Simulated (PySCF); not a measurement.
C8H14Ge.
Atom-mapped SMILES: `[CH:1]#[C:2][Ge@@H:3]1[CH2:4][CH2:5][CH2:6][C@@H:7]([CH3:8])[CH2:9]1`

Probes without a nucleus sit at each ring's centroid and 1 Å off its mean plane on both sides; NICS is minus the shielding there, NICSzz its component along the normal. Level: GIAO PBE/pcSseg-1 (PySCF, non-relativistic, gas phase) on the PBE0-D3(BJ)/def2-SVP geometry, one conformer. Spin–orbit coupling is left out although an atom past zinc is present.

Ring bond lengths (Å): Ge3–C4 1.957, C4–C5 1.530, C5–C6 1.531, C6–C7 1.539, C7–C9 1.536, C9–Ge3 1.959.

Task: What do the NICS probes read (ppm)?

Result: 
```tsv
ring	type	NICS(0)	NICS(1), two faces	NICS(1)zz, two faces	rms pucker (Å)	centre to ring atoms, mean (Å)
Ge3–C4–C5–C6–C7–C9	6-membered ring with Ge; formal bonds all single	-1.7	-1.7 / -1.4	4.0 / 5.2	0.24	1.62
```

Task: What can be read from them?

Result: 
- Ge3–C4–C5–C6–C7–C9: mean NICS(1)zz 4.6 ppm, deshielded. Ge3, C4, C5, C6, C7, C9 have four or more neighbours; no verdict on aromaticity is drawn.

Task: Give the inner angles of the rings.

Result: 
- Ge3–C4–C5–C6–C7–C9: Ge3 103.4°, C4 110.5°, C5 114.5°, C6 116.7°, C7 112.7°, C9 111.6°; sum 669.4° against 720° for a flat convex ring.

Task: How do the values depend on the level or the medium?

Result: 
```csv
level,"NICS(0), Ge3–C4–C5–C6–C7–C9","mean NICS(1)zz, Ge3–C4–C5–C6–C7–C9"
"PBE/pcSseg-1, gas",-1.7,4.6
"PBE0/pcSseg-1, gas",-2.0,4.5
```

The geometry is the same throughout.

Wall time of the runs with 23 atoms in the input: PBE0/pcSseg-1 NMR shielding, 1.7 min; PBE/pcSseg-1 NMR shielding, 2 min. They ran on one thread of Intel Xeon Platinum 8375C. This isn't a like-for-like benchmark. The hosts were shared with other jobs.
